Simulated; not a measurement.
All-electron atom: Cn I in [Rn] 5f14 6d10 7s1.5 7p0.5 (fractional occupations, a model configuration).

All-electron calculation, Dirac Kohn-Sham, OLYP, spin-unpolarised, spherical densities, finite nucleus; open shells fill j = l - 1/2 first; Fermi nuclear charge, rms radius 6.07 fm (estimated from 0.836 A^(1/3) + 0.57 fm). Program: a radial shooting solver on a logarithmic mesh with Libxc functionals.

Energy parts (hartree):
| part | energy |
|---|---|
| total | -47369.2137 |
| kinetic | 67586.8734 |
| electron-nucleus | -131157.2997 |
| Hartree | 16918.1106 |
| exchange-correlation | -716.8979 |

Orbitals (lengths in bohr, moments of r in powers of bohr; <r^-3> diverges for s and p1/2):
orbital  occ.  eigenvalue (hartree)  <r^-3>       <r>  small-component weight
1s1/2       2             -7030.722       -  0.009827                2.06e-01
2s1/2       2             -1428.564       -   0.04028                5.08e-02
2p1/2       2             -1393.256       -   0.03122                5.15e-02
2p3/2       4             -995.0077   74110   0.04461                3.89e-02
3s1/2       2             -382.4967       -    0.1068                1.79e-02
3p1/2       2             -364.8553       -   0.09861                1.80e-02
3p3/2       4             -268.6057   20150    0.1225                1.42e-02
3d3/2       4             -240.5770    3654    0.1043                1.41e-02
3d5/2       6             -224.1091    2430    0.1108                1.33e-02
4s1/2       2             -108.9965       -    0.2292                6.96e-03
4p1/2       2             -100.2969       -    0.2245                6.90e-03
4p3/2       4             -72.88147    5907    0.2681                5.44e-03
4d3/2       4             -59.25740    1049    0.2594                5.21e-03
4d5/2       6             -54.82390   671.8    0.2709                4.91e-03
4f5/2       6             -36.92904   182.9    0.2501                4.56e-03
4f7/2       8             -35.62426   165.6    0.2555                4.43e-03
5s1/2       2             -28.09303       -    0.4536                2.64e-03
5p1/2       2             -24.19140       -    0.4606                2.53e-03
5p3/2       4             -16.34165    1683    0.5463                1.94e-03
5d3/2       4             -10.63689   269.8    0.5778                1.70e-03
5d5/2       6              -9.52466   169.0    0.6035                1.58e-03
5f5/2       6              -2.80501   33.89    0.7018                1.14e-03
5f7/2       8              -2.57166   30.10    0.7188                1.10e-03
6s1/2       2              -4.97866       -    0.9298                7.79e-04
6p1/2       2              -3.57583       -    0.9926                6.84e-04
6p3/2       4              -1.95800   321.2     1.230                4.51e-04
6d3/2       4              -0.39636   30.72     1.649                2.50e-04
6d5/2       6              -0.27689   17.31     1.801                2.10e-04
7s1/2     1.5              -0.35308       -     2.435                1.10e-04
7p1/2     0.5              -0.10526       -     3.418                5.46e-05
7p3/2       0              -0.03371   8.097     5.808                1.45e-05

The highest occupied level is 7p1/2 at -2.864 eV. The density falls to 0.001 e/bohr^3 at r = 4.38 bohr. The electron density at the nucleus is 3.501e+07 e/bohr^3.

The run behind this took 0.19 s of wall time on one thread (processor not recorded).
